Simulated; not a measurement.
All-electron atom: Ac+ in [Rn] 7s2. Method: scalar-relativistic Kohn-Sham, r2SCAN, spin-polarised, spherical densities, finite nucleus; meta-GGA in the generalised Kohn-Sham scheme; Fermi nuclear charge, rms radius 5.6697 fm; computed with a radial shooting solver on a logarithmic mesh with Libxc functionals.

Radial electron density D(r) = 4 pi r^2 rho(r):

```
   r/bohr * D(r) (the largest magnitude, 172, reaches the edge; | marks zero)
 0.001245 |       *
 0.001462 |         *
 0.001715 |           *
 0.002013 |             *
 0.002362 |                *
 0.002772 |                   *
 0.003227 |                       *
 0.003787 |                          *
 0.004444 |                              *
 0.005215 |                                 *
  0.00612 |                                    *
 0.007181 |                                      *
 0.008427 |                                        *
 0.009811 |                                        *
  0.01151 |                                       *
  0.01351 |                                     *
  0.01586 |                                   *
  0.01861 |                                   *
  0.02183 |                                    *
  0.02562 |                                        *
  0.02983 |                                             *
    0.035 |                                                  *
  0.04108 |                                                      *
  0.04821 |                                                      *
  0.05657 |                                                  *
  0.06639 |                                             *
   0.0779 |                                           *
  0.09069 |                                             *
   0.1064 |                                                 *
   0.1249 |                                                    *
   0.1466 |                                                *
    0.172 |                                       *
   0.2018 |                                *
   0.2369 |                               *
   0.2757 |                                   *
   0.3236 |                                    *
   0.3797 |                               *
   0.4456 |                     *
   0.5229 |              *
   0.6137 |           *
   0.7202 |          *
   0.8384 |        *
   0.9839 |      *
    1.155 |    *
    1.355 |  *
     1.59 |  *
    1.866 | *
     2.19 |*
    2.549 |*
    2.991 *
     3.51 *
    4.119 *
    4.834 *
    5.673 *
    6.657 *
     7.75 *
    9.095 *
    10.67 *
```

D(r) has 4 maxima, at r = 0.00913, 0.0445, 0.124, 0.308 bohr, and minima at 0.0182, 0.0785, 0.220 bohr, inside which lie 1.85, 10.89, 30.13 electrons.

Time and hardware: the run behind this took 0.3 s of wall time on one thread (processor not recorded).
